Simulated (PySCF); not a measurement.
A TDDFT job was run through a driver script with this input:

```
{"job": {"kind": "uv", "xc": "wB97X-D", "basis": "def2-SVPD", "ip": true, "nstates": 15}, "charge": 0, "multiplicity": 1}
Cu    -0.861035     0.557938    -1.864835
S     -0.737067     0.476767     0.342607
C      0.947716     1.044959     0.677503
C     -0.571624    -1.292770     0.676960
H      1.675439     0.512710     0.050294
H      1.178194     0.904458     1.743026
H      0.976236     2.116173     0.438194
H      0.207932    -1.743015     0.048066
H     -0.346928    -1.447036     1.741825
H     -1.539715    -1.753323     0.440061
I     -0.831078     0.537629    -4.262811
```

The program printed, after the SCF cycles:

```
converged SCF energy = -2416.0203121877

Static polarisability (au): isotropic 108.387, principal 89.763 99.582 135.817

Singlet excitations
state   eV       nm        f      main configurations
  1   4.9247    251.8   0.04019   H->L 0.67, H->L+3 0.16
  2   4.9615    249.9   0.03731   H-1->L 0.66, H-1->L+3 0.16
  3   5.0372    246.1   0.00053   H->L+1 0.76
  4   5.1989    238.5   0.02227   H-1->L+1 0.66, H->L+2 0.12
  5   5.4440    227.7   0.00000   H-1->L+2 0.76
  6   5.4689    226.7   0.03460   H-2->L+1 0.52, H-3->L+1 0.31
  7   5.5212    224.6   0.02923   H->L+2 0.41, H-2->L 0.26
  8   5.8722    211.1   0.03632   H-4->L+1 0.47, H-2->L+2 0.20
  9   5.9192    209.5   0.11558   H-2->L 0.22, H-3->L 0.21, H->L+2 0.14
 10   5.9449    208.6   0.00026   H-5->L+1 0.69, H-3->L+1 0.09
 11   5.9913    206.9   0.00047   H-5->L 0.60, H-5->L+2 0.10, H-5->L+4 0.08
 12   5.9943    206.8   0.00157   H-4->L 0.57, H-5->L+1 0.09, H-4->L+3 0.08
 13   6.0597    204.6   0.01161   H-3->L+1 0.38, H-2->L+1 0.22, H-6->L+1 0.10
 14   6.0696    204.3   0.04048   H-2->L+2 0.35, H-4->L+1 0.27, H-3->L+2 0.11
 15   6.2336    198.9   0.12185   H-6->L 0.35, H-3->L 0.16, H->L+3 0.08

Triplet excitations (Tamm-Dancoff, eV): 4.7414 4.7867 4.9679 4.9901
Vertical ionisation energy (delta-SCF) = 8.2314 eV
```

Computed with PySCF 2.14.0, density-fitted response routines, TDDFT wB97X-D/def2-SVPD, vertical, gas phase, core orbitals frozen in the response, def2 core potentials past Kr. Isolated species at its PBE0-D3(BJ)/def2-SVP geometry, gas phase. Atoms past krypton carry effective core potentials; spin–orbit coupling is left out.

(1) How much of the mean polarisability do the listed states account for?

(2) Give the energy of state 6 in hartree, cm⁻¹ and kJ/mol.

(3) What share of the summed oscillator strength falls to the strongest level in this window?

(4) What is the total energy of state 6 at this geometry?

(5) Give the mean polarisability in Å³.

(6) Write the structure that the coordinates describe.

Answers

(1) The sum over states Σ f/ΔE² (ΔE in hartree) gives 11.18 au, 10% of the total; the rest comes from higher roots of the same response equations.

(2) 0.20098 hartree, 44110 cm⁻¹, 527.7 kJ/mol.

(3) State 15 at 199 nm: 0.1218 of 0.4923, or 25%.

(4) -2416.02031 + 0.20098 = -2415.81933 hartree.

(5) 108.39 au × 0.148185 = 16.06 Å³.

(6) Cu(SMe2)I, `C[S](C)->[Cu][I]` (C2H6CuIS), point group Cs.

H and L stand for HOMO and LUMO.

The pairwise dispersion term of wB97X-D wasn't added to the energies; at a given geometry it leaves orbitals and properties as they are.

Cost: the TDDFT wB97X-D/def2-SVPD run behind this (11 atoms in its input) took 5.8 min of wall time on one thread of Intel Xeon at 2.5 GHz, with a peak memory of 1 GiB. The host was shared with other jobs.
